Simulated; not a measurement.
Compare A (`C=C1C[SiH]1F`) with its isomer B (`C#CC(F)[SiH3]`).

Program: an electronic-structure code. Geometries: PBE0-D4/def2-TZVP. ΔE: electronic, gas phase. CBS: MP2 limit from def2 TZ/QZ plus the TZ coupled-cluster correction, frozen cores. Functionals use def2-TZVPP. B3LYP here is the variant with VWN-RPA as its local correlation; programs differ in this.

**Question.** Which isomer does CCSD(T)/CBS put lower? Give the gap. (Best estimate.)

**Answer.** The calculation gave: A, by 51.8 kcal/mol.

**Question.** Give E(B) − E(A) in kcal/mol with BLYP-D4, PBE-D4, CCSD(T)/def2-TZVPP, r2SCAN-D4, CCSD(T)/def2-SVP, MP2/def2-TZVPP, B3LYP. (Best estimate.)

**Answer.** The program gave: BLYP-D4 48.3, PBE-D4 53.0, CCSD(T)/def2-TZVPP 50.5, r2SCAN-D4 54.7, CCSD(T)/def2-SVP 44.4, MP2/def2-TZVPP 52.1, B3LYP 49.9. None reverses the order clearly.

**Question.** Does the order hold for the free energy at 298.15 K (harmonic terms from PBE0-D4)? (An estimate is asked.)

**Answer.** Computed: Yes: G(B) − G(A) = +47.8 kcal/mol.

Largest T1 diagnostic: 0.013.

From BLYP to BHLYP (50 % exact exchange), in def2-TZVPP and without D4, E(B) − E(A) moves by +3.1 kcal/mol. In def2-TZVPP, CCSD(T) changes the Hartree–Fock value by +4.4 kcal/mol (the triples alone add +0.2 kcal/mol) and MP2 changes it by +6.0 kcal/mol.

Wall-clock times of runs on species here (10 atoms): BLYP-D4/def2-TZVPP single point (2 runs), 1.4 to 1.8 s each; PBE0-D4/def2-TZVPP single point (2 runs), 2 to 2.4 s each; PBE0-D4/def2-TZVP relaxation (2 runs), 26 s each; PBE0-D4/def2-TZVP vibrational analysis (2 runs), 1.7 to 1.9 min each. They ran on 4 threads of Arm Neoverse V1 or Arm Neoverse V2. The hosts were shared, and the program was a development build.
